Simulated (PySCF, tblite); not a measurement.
Species: C2H5F3SSi.
Cartesian coordinates in Å at the GFN2-xTB level; atoms count from 1:
```
atom  x, y, z in Å
C1     2.4252   -0.1298   -0.1435
S2     0.7820   -0.7253   -0.6681
Si3   -0.4206    0.3354    0.7140
C4    -2.2443   -0.1890    0.3466
F5    -2.4677   -1.5070    0.4852
F6    -2.6661    0.1461   -0.8848
F7    -3.0850    0.4237    1.2072
H8     3.1506   -0.6306   -0.7749
H9     2.4880    0.9433   -0.2841
H10    2.5957   -0.3895    0.8951
H11   -0.3840    1.7793    0.5146
H12   -0.1725   -0.0574    2.0961
```

The calculation used CAM-B3LYP/def2-SVPD in PySCF (dipole) on a GFN2-xTB geometry, gas phase.

Take the most abundant isotopes and a rigid rotor. The values belong to one conformer with, in the numbering `[CH3:1][S:2][SiH2:3][C:4]([F:5])([F:6])[F:7]`, C1–S2–Si3–C4 -179°.

(1) What are A, B and C (MHz)?

(2) What kind of rotor is it?

(3) What does the inertial defect say?

(4) Where do the levels up to J = 5 lie, in K?

(5) Which types of transition are allowed, and where do some lines up to J = 5 fall?

Results:

(1) Ia = 132.51, Ib = 550.74, Ic = 585.75 u·Å²; 505379 MHz·u·Å²/I gives A = 3814, B = 917.6, C = 862.8 MHz.

(2) A near-prolate asymmetric top; Ray's κ = -0.963.

(3) Not planar: Δ = Ic − Ia − Ib = -97.51 u·Å². For a rigid frame Δ = −2 Σ m c², so Σ m c² = 48.75 u·Å² lies off the ab plane: 4.59 from hydrogen and 44.17 from heavier atoms. The atom farthest from that plane is 1.23 Å away.

(4) Above 0(0,0), as E/k:
J = 1: 1(0,1) 0.085, 1(1,1) 0.224, 1(1,0) 0.227
J = 2: 2(0,2) 0.256, 2(1,2) 0.393, 2(1,1) 0.401, 2(2,1) 0.818, 2(2,0) 0.818
J = 3: 3(0,3) 0.512, 3(1,3) 0.645, 3(1,2) 0.661, 3(2,2) 1.074, 3(2,1) 1.074, 3(3,1) 1.775, 3(3,0) 1.775
J = 4: 4(0,4) 0.854, 4(1,4) 0.982, 4(1,3) 1.008, 4(2,3) 1.416, 4(2,2) 1.416, 4(3,2) 2.117, 4(3,1) 2.117, 4(4,1) 3.099, 4(4,0) 3.099
J = 5: 5(0,5) 1.280, 5(1,5) 1.402, 5(1,4) 1.441, 5(2,4) 1.843, 5(2,3) 1.844, 5(3,3) 2.545, 5(3,2) 2.545, 5(4,2) 3.527, 5(4,1) 3.527, 5(5,1) 4.789, 5(5,0) 4.789
Those of J = 1 are B + C, A + C and A + B.

(5) The dipole components are |μa| = 3.42 D, |μb| = 2.14 D, |μc| = 0.00 D. The squared components, which scale the intensities, stand as 1.00 : 0.39 : 0.00 (a : b : c). Some lines, for components of 0.1 D or more:

```tsv
type	branch	J(Ka,Kc)	MHz	lower level (cm⁻¹)
a	Q	3(1,2) ← 3(1,3)	329	0.448
a	Q	4(1,3) ← 4(1,4)	548	0.682
a	R	2(0,2) ← 1(0,1)	3560	0.059
a	R	2(1,1) ← 1(1,0)	3616	0.158
b	R	1(1,1) ← 0(0,0)	4677	0.000
a	R	3(2,2) ← 2(2,1)	5341	0.568
a	R	4(0,4) ← 3(0,3)	7114	0.356
a	R	4(3,2) ← 3(3,1)	7123	1.234
a	R	5(2,4) ← 4(2,3)	8900	0.984
b	R	3(2,2) ← 2(1,1)	14030	0.278
b	R	4(2,2) ← 3(1,3)	16068	0.448
b	R	5(2,3) ← 4(1,4)	17974	0.682
```

Its GFN2-xTB frequencies are all real (lowest 25 cm⁻¹). These are rigid-rotor constants of the computed structure; measured ground-state constants (B0) also hold zero-point vibration. A rigid rotor knows nothing of internal rotation, which can split or shift real lines.

Wall-clock with 12 atoms in the input: TDDFT CAM-B3LYP/def2-SVPD in PySCF, 71 s, on one thread of Arm Neoverse N1. Time covers all that its run computed. The hosts were shared with other jobs, which can slow a run.
